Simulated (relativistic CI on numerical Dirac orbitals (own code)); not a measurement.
# Sensitivity of the levels of Mt22+ to α and to the nuclear radius

Calculated at this level of theory: Dirac-Coulomb-Breit CI, KLI orbitals optimised for each configuration, derivatives by finite differences, unscaled Slater integrals, QED left out (own radial code, finite nucleus).

CI space (outside the closed core [Xe] 4f14 5d10 6s2): 5f7. The list is cut by size and lacks configurations that can hold low levels.

With x = (α/α₀)² − 1 an excitation energy changes as ω = ω₀ + qx; K = 2q/ω₀ is the relative enhancement. Terms are leading LS components, so labels can repeat. The field-shift factor is F = δν/δ⟨r²⟩ for the transition from the lowest level.

Lowest level 5f7 8S°_7/2.

| Level | ω₀ (cm⁻¹) | q (cm⁻¹) | K | F (GHz/fm²) |
| --- | --- | --- | --- | --- |
| 5f7 8S°_7/2 | 29534.4 | 6774 | 0.459 | 8.73 |
| 5f7 6D°_5/2 | 50850.1 | 16240 | 0.639 | 18.1 |
| 5f7 4H°_9/2 | 53210.9 | 12580 | 0.473 | 16 |
| 5f7 6I°_7/2 | 58245.0 | 28890 | 0.992 | 27.7 |
| 5f7 4K°_17/2 | 60499.5 | 14890 | 0.492 | 18.8 |
| 5f7 6P°_3/2 | 63411.1 | 26830 | 0.846 | 27 |
| 5f7 6I°_11/2 | 64914.5 | 18580 | 0.572 | 21.8 |
| 5f7 6I°_13/2 | 68463.2 | 18840 | 0.55 | 22.5 |
| 5f7 6F°_9/2 | 71573.7 | 21680 | 0.606 | 24.8 |
| 5f7 6I°_15/2 | 73594.8 | 26770 | 0.727 | 28.6 |
| 5f7 4D°_7/2 | 76365.2 | 30670 | 0.803 | 31.4 |
| 5f7 6D°_5/2 | 80299.7 | 25300 | 0.63 | 28.4 |
| 5f7 6G°_11/2 | 83028.7 | 19630 | 0.473 | 25 |

At this charge energies of transitions that change n are usually good to better than 1 %, and those within a shell (Δn = 0) to a few per cent. Terms inside the open d or f shell come out 10 to 20 % too wide with unscaled integrals.
